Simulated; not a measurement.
Consider the ligand exchange at the Si–C bond: `FC1([SiH3])COC1` + `[OH][Mg][SH]` → `[SiH3][O][Mg][SH]` + `FC1COC1`.

Calculated with an electronic-structure code (gas phase, PBE0-D4/def2-TZVP geometries, no zero-point term in ΔE). CCSD(T)/CBS adds triple-zeta CCSD(T) − MP2 to the extrapolated MP2 energy (def2 sets, frozen cores). DFT in def2-TZVPP. B3LYP here is the variant with VWN-RPA as its local correlation; programs differ in this. For Mg outer-core shells are correlated without core-valence functions, which leaves a few kJ/mol of doubt a bond. Each species was taken in one conformer, which may not be the lowest.

(1) Is it downhill or uphill in electronic energy at CCSD(T)/CBS, and by how much? (Estimate.)

(2) What do these levels give: PBE-D4, B3LYP, MP2/def2-TZVPP, CCSD(T)/def2-TZVPP, MP2/def2-QZVPP, HF/CBS(def2)? (An estimate is asked.)

Largest T1 diagnostic among the species: 0.012.

Answers

(1) The calculation gave: Downhill: ΔE = -34.0 kcal/mol.

(2) The calculation gave: PBE-D4 -29.8, B3LYP -35.0, MP2/def2-TZVPP -34.4, CCSD(T)/def2-TZVPP -34.3, MP2/def2-QZVPP -34.4, HF/CBS(def2) -41.4 kcal/mol.

From PBE to PBE0 (25 % exact exchange), in def2-TZVPP and without D4, ΔE moves by −1.9 kcal/mol. In def2-TZVPP, CCSD(T) changes the Hartree–Fock value by +6.5 kcal/mol (the triples alone add +0.9 kcal/mol) and MP2 changes it by +6.4 kcal/mol.

Wall times of runs on species here (5 to 13 atoms): PBE-D4/def2-TZVPP single point (4 runs), 1.1 to 3 s each on 2 to 4 threads, plus one NVIDIA H100 GPU for one of the runs; PBE0-D4/def2-TZVP vibrational analysis (2 runs), 24 s to 2 min each on 2 threads. They ran on AMD EPYC 7R13 or Arm Neoverse V2 (where recorded). Some hosts and some GPUs were shared, and the program was a development build.
